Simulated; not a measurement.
Program: an electronic-structure code. Geometries: PBE0-D4/def2-TZVP. ΔE: electronic, gas phase. CBS: MP2 limit from def2 TZ/QZ plus the TZ coupled-cluster correction, frozen cores. DFT in def2-TZVPP. Each species was taken in one conformer, which may not be the lowest.

Reaction (cleavage of the Si–Si bond): `C[SiH2][SiH](F)[SiH3]` + `[SiH3]C1=CN1` → `[SiH3]C1=CN1[SiH3]` + `C[SiH2][SiH2]F`

```json
{"level": "r2SCAN-D4", "ΔE (kJ/mol)": "-20.8", "difference from CCSD(T)/CBS": "5.2"}
{"level": "ωB97M-V", "ΔE (kJ/mol)": "-27.3", "difference from CCSD(T)/CBS": "-1.3"}
{"level": "PBE0", "ΔE (kJ/mol)": "-10.7", "difference from CCSD(T)/CBS": "15.3"}
{"level": "MP2/def2-TZVPP", "ΔE (kJ/mol)": "-37.2", "difference from CCSD(T)/CBS": "-11.2"}
{"level": "SCS-MP2/def2-TZVPP", "ΔE (kJ/mol)": "-37.4", "difference from CCSD(T)/CBS": "-11.4"}
{"level": "CCSD/def2-TZVPP", "ΔE (kJ/mol)": "-25.5", "difference from CCSD(T)/CBS": "0.5"}
{"level": "CCSD(T)/def2-TZVPP", "ΔE (kJ/mol)": "-26.0", "difference from CCSD(T)/CBS": "0.0"}
{"level": "HF/def2-QZVPP", "ΔE (kJ/mol)": "-38.2", "difference from CCSD(T)/CBS": "-12.2"}
{"level": "SCS-MP2/def2-QZVPP", "ΔE (kJ/mol)": "-37.8", "difference from CCSD(T)/CBS": "-11.8"}
{"level": "MP2/CBS(def2)", "ΔE (kJ/mol)": "-37.2", "difference from CCSD(T)/CBS": "-11.2"}
{"level": "CCSD(T)/CBS", "ΔE (kJ/mol)": "-26.0", "difference from CCSD(T)/CBS": "0"}
```

Largest T1 diagnostic among the species: 0.014.

CCSD(T)/CBS has its own doubt, a few kJ/mol and more with outer-core shells, so smaller differences from it don't rank the levels.

Wall-clock times of runs on species here (9 to 14 atoms): PBE0-D4/def2-TZVPP single point (4 runs), 1.4 to 3.4 s each on 2 to 4 threads, plus one NVIDIA H100 GPU for one of the runs; PBE0-D4/def2-TZVP vibrational analysis (2 runs), 95 s to 2.1 min each on 2 to 4 threads. They ran on various AMD EPYC and Arm Neoverse processors. The hosts and some GPUs were shared, so the times are rough. The program was a development build.
